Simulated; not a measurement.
Values are calculated unless marked as measured or tabulated.
Ce2+, 56 electrons, occupied as [Xe] 4f1 6s1 (not the ground configuration).

Code: a radial shooting solver on a logarithmic mesh with Libxc functionals. Model: Dirac Kohn-Sham, exchange-only B88, spin-unpolarised, spherical densities, point nucleus; open shells are shared between the two j in proportion to 2j + 1.

Energy parts (eV):
part                  energy
total             -241156.89
kinetic            258836.15
electron-nucleus  -586700.05
Hartree             92351.83
exchange            -5644.83

Orbitals (lengths in bohr, moments of r in powers of bohr; <r^-3> diverges for s and p1/2):
1s1/2: occ. 2; eigenvalue (eV) -40255.60
2s1/2: occ. 2; eigenvalue (eV) -6454.776
2p1/2: occ. 2; eigenvalue (eV) -6095.205
2p3/2: occ. 4; eigenvalue (eV) -5648.412; <r^-3> 7089
3s1/2: occ. 2; eigenvalue (eV) -1400.788
3p1/2: occ. 2; eigenvalue (eV) -1248.545
3p3/2: occ. 4; eigenvalue (eV) -1160.760; <r^-3> 1430
3d3/2: occ. 4; eigenvalue (eV) -894.5445; <r^-3> 234.5
3d5/2: occ. 6; eigenvalue (eV) -875.6907; <r^-3> 213.3
4s1/2: occ. 2; eigenvalue (eV) -294.5720
4p1/2: occ. 2; eigenvalue (eV) -238.0474
4p3/2: occ. 4; eigenvalue (eV) -219.1648; <r^-3> 308.6
4d3/2: occ. 4; eigenvalue (eV) -126.3872; <r^-3> 41.98
4d5/2: occ. 6; eigenvalue (eV) -123.0807; <r^-3> 37.81
4f5/2: occ. 0.428571; eigenvalue (eV) -19.6119; <r^-3> 4.375
4f7/2: occ. 0.571429; eigenvalue (eV) -19.2744; <r^-3> 4.258
5s1/2: occ. 2; eigenvalue (eV) -54.5512
5p1/2: occ. 2; eigenvalue (eV) -38.9667
5p3/2: occ. 4; eigenvalue (eV) -36.1283; <r^-3> 46.11
6s1/2: occ. 1; eigenvalue (eV) -14.2882

The highest occupied level is 6s1/2 at -14.288 eV. The density falls to 0.001 e/bohr^3 at r = 4.46 bohr. Summed over all electrons, <r^2> = 53.93 bohr^2, which gives a Langevin (diamagnetic) susceptibility term of -42.7 x 10^-6 cm^3/mol.

The calculation behind this took 0.17 s on one thread (processor not recorded).
